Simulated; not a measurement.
Values are calculated unless marked as measured or tabulated.
Q: All-electron atom: the radon ion Rn4+ in [Hg] 6p2. Code: a radial shooting solver on a logarithmic mesh with Libxc functionals. Model: scalar-relativistic Kohn-Sham, r2SCAN, spin-polarised, spherical densities, finite nucleus; open shells are filled with parallel spins first (spin-orbit coupling, left out, can overturn this in heavy ions); meta-GGA in the generalised Kohn-Sham scheme; Fermi nuclear charge, rms radius 5.6915 fm. Some entries of the table are withheld. Estimate them.

orbital,occ.,eigenvalue (hartree),<r^2> (bohr^2),<1/r> (bohr^-1)
1s up,1,-3627.652,0.0003154,109.2
1s down,1,-3627.648,0.0003154,109.2
2s up,1,-663.1394,0.004752,25.72
2s down,1,-663.1390,0.004752,25.72
2p up,3,-562.6375,0.004120,22.18
2p down,3,-562.6356,0.004120,22.18
3s up,1,-164.3402,0.03043,9.532
3s down,1,-164.3391,0.03043,9.532
3p up,3,-135.8075,0.03193,8.514
3p down,3,-135.8059,0.03193,8.514
3d up,5,-108.3660,0.02653,7.947
3d down,5,-108.3644,0.02653,7.947
4s up,1,-40.69548,0.1433,4.122
4s down,1,-40.69239,0.1433,4.122
4p up,3,-31.31557,0.1650,3.683
4p down,3,-31.31246,0.1650,3.683
4d up,5,-20.94445,0.1830,3.318
4d down,5,-20.94087,0.1830,3.319
4f up,7,-9.66157,0.1963,2.950
4f down,7,-9.65752,0.1962,2.950
5s up,1,-9.14216,0.6640,1.784
5s down,1,-9.13281,0.6648,1.782
5p up,3,-6.40422,(1),1.542
5p down,3,-6.39790,(2),1.541
5d up,5,-3.33150,1.304,1.229
5d down,5,-3.31895,1.283,1.235
6s up,1,-2.33197,3.448,0.7364
6s down,1,-2.23777,3.336,0.7545
6p up,2,(3),4.808,0.6137
6p down,0,(4),4.734,0.6224

A: 
(1) 5p up <r^2> (bohr^2): 0.8517
(2) 5p down <r^2> (bohr^2): 0.8512
(3) 6p up eigenvalue (hartree): -1.68914
(4) 6p down eigenvalue (hartree): -1.57256

Time and hardware: the run behind this took 0.29 s of wall time on one thread (processor not recorded).
